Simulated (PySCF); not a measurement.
An EPR job on `C1SCC[C@@H]1C[CH]F` [radical].

Method: UKS B3LYP, pcH-1 on C F H S, non-relativistic, mean-field spin-orbit, GIAO (PySCF 2.14.0). Geometry: GFN2-xTB. A driver script takes a list of jobs; this job's settings line and coordinates (Å) are shown.

Command:
```bash
OMP_NUM_THREADS=1 python probes_run.py task.json out
```

Input:
```
{"job": {"kind": "epr", "basis": "pcH-1"}, "charge": 0, "multiplicity": 2}
F      3.118043    -0.796990     0.330274
C      2.398070     0.295604     0.654092
C      1.404488     0.764909    -0.320166
C      0.145091    -0.140388    -0.384940
C     -0.655961    -0.139512     0.915391
C     -1.943584    -0.890996     0.625771
S     -2.442737    -0.410243    -1.069957
C     -0.818815     0.336588    -1.461126
H      2.369544     0.480393     1.712988
H      1.852972     0.773982    -1.317587
H      1.100034     1.778791    -0.055743
H      0.463137    -1.163334    -0.610038
H     -0.107870    -0.615115     1.728679
H     -0.880853     0.890481     1.201261
H     -1.792483    -1.970822     0.633597
H     -2.751925    -0.634421     1.306931
H     -0.530542     0.026200    -2.463063
H     -0.935367     1.421191    -1.438020
```

Task: Give the output.

Result: 
```
UKS, coarse grid
  cycle   1  E = -732.59994047  |g| = 3.88e-01
  cycle   2  E = -732.56519031  |g| = 5.25e-01
  cycle   3  E = -732.65770303  |g| = 7.71e-02
  cycle   4  E = -732.65949613  |g| = 3.24e-02
  cycle   5  E = -732.65993099  |g| = 7.32e-03
  cycle   6  E = -732.65995443  |g| = 3.61e-03
  cycle   7  E = -732.65996058  |g| = 1.15e-03
  cycle   8  E = -732.65996063  |g| = 4.58e-04
UKS, final grid
  cycle   1  E = -732.66001742  |g| = 5.70e-04
  cycle   2  E = -732.66001725  |g| = 8.22e-04
  cycle   3  E = -732.66001757  |g| = 5.85e-05
  cycle   4  E = -732.66001758  |g| = 2.09e-05
E = -732.66001758 Eh   <S^2> = 0.7536 (exact 0.7500)
g shifts (ppm)      1          2          3
  rmc          -202       -202       -202
  gc             -0         20         24
  oz_so        -203       1605       2874
  total        -406       1424       2695
hyperfine (MHz)  atom isotope    a_iso     a_fc   dipolar eigenvalues
    0   19F     156.47     155.86   -267.39   -229.06    496.45
    1   13C     151.91     151.86    -85.16    -82.56    167.72
    2   13C     -26.16     -26.18     -2.03     -1.32      3.35
    3   13C      67.31      67.33     -6.96     -6.63     13.59
    4   13C      -0.12      -0.12     -1.03     -0.07      1.10
    5   13C       0.81       0.81     -0.32     -0.03      0.35
    6   33S      -0.15      -0.15     -0.81     -0.72      1.54
    7   13C       2.06       2.06     -1.02     -0.97      1.99
    8    1H     -54.01     -54.06    -38.35     -1.75     40.10
    9    1H      49.13      49.12     -5.47     -4.80     10.27
   10    1H      15.59      15.58     -5.94     -4.49     10.43
   11    1H      -4.89      -4.89     -5.06     -1.52      6.58
   12    1H       1.25       1.25     -3.75     -2.14      5.89
   13    1H       0.92       0.92     -1.98     -1.53      3.52
   14    1H       0.06       0.06     -0.85     -0.63      1.48
   15    1H       0.17       0.17     -0.61     -0.47      1.09
   16    1H      -0.21      -0.22     -1.38     -0.83      2.22
   17    1H       0.06       0.06     -1.46     -0.97      2.43
```

rmc, gc and oz_so are the mass-correction, gauge-correction and orbital-Zeeman/spin–orbit parts of the g shift along its three principal axes; a_iso is the isotropic hyperfine coupling and a_fc its Fermi-contact part. Atoms in this output count from 0.

Task: How far is ⟨S²⟩ from the pure-spin value?

Result: S = 0.5 gives S(S+1) = 0.75; the run has 0.7536, 0.0036 more.

In short: ⟨S²⟩ 0.754; g_iso 2.0036.

Isolated species at its GFN2-xTB geometry (one conformer only).

Task: Estimate the wall time. Hardware: one thread, Arm Neoverse N1 (aarch64), no GPU, shared host with 64 logical CPUs at a one-minute load of 46. And the peak memory of the process?

Result: About 3.0 min (density and orbital grids were written too), with 0.97 GiB resident at the peak, the Python interpreter and its libraries included.
Labels such as C1 count atoms from 1, the log's own numbers from 0.
